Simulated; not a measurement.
Values are calculated unless marked as measured or tabulated.
Dispersion coefficients C6 (hartree bohr^6) between ground-configuration atoms and ions, from the Casimir-Polder integral (3/pi) of alpha_A(iw) alpha_B(iw). Code: a radial shooting solver on a logarithmic mesh with Libxc functionals. Model: scalar-relativistic Kohn-Sham, exchange-only LDA, spin-polarised, spherical densities, finite nucleus; open shells are filled with parallel spins first (spin-orbit coupling, left out, can overturn this in heavy ions); Fermi nuclear charge, rms radius of each element as measured or else 0.836 A^(1/3) + 0.57 fm. Response by self-consistent Sternheimer equations with the Hartree and adiabatic exchange-only LDA kernel, the relativistic mass of each level held fixed and spin-orbit coupling left out. For heavy and open-shell atoms this level of theory can miss by tens of per cent.

\begin{tabular}{lrrrrrrr}
C6 & I+ & Si+ & Nb+ & He+ & Ge & Yb3+ & Si \\ \hline
I+ & 185.5 &  &  &  &  &  &  \\
Si+ & 136.2 & 105.1 &  &  &  &  &  \\
Nb+ & 193.3 & 147.5 & 211.1 &  &  &  &  \\
He+ & 4.419 & 2.930 & 4.354 & 0.1278 &  &  &  \\
Ge & 271.8 & 215.4 & 305.2 & 5.627 & 453.8 &  &  \\
Yb3+ & 60.52 & 40.34 & 59.93 & 1.741 & 77.93 & 23.87 &  \\
Si & 253.3 & 202.1 & 285.0 & 5.136 & 425.8 & 71.13 & 400.0 \\
\end{tabular}

Static polarisabilities (bohr^3): I+ ([Kr] 4d10 5s2 5p4) 21.20, Si+ ([Ne] 3s2 3p1) 19.72, Nb+ ([Kr] 4d4) 32.08, He+ (1s1) 0.3316, Ge ([Ar] 3d10 4s2 4p2) 51.29, Yb3+ ([Xe] 4f13) 4.770, Si ([Ne] 3s2 3p2) 47.41. The combination rule 2 Ca Cb / ((alpha_b/alpha_a) Ca + (alpha_a/alpha_b) Cb) gives 289.8 for Nb+-Si, against 285.0 from the integral.

Run times: 7 timed runs behind this took 0.07 to 4.7 s of wall time each (median 0.93 s), on one thread (processor not recorded).
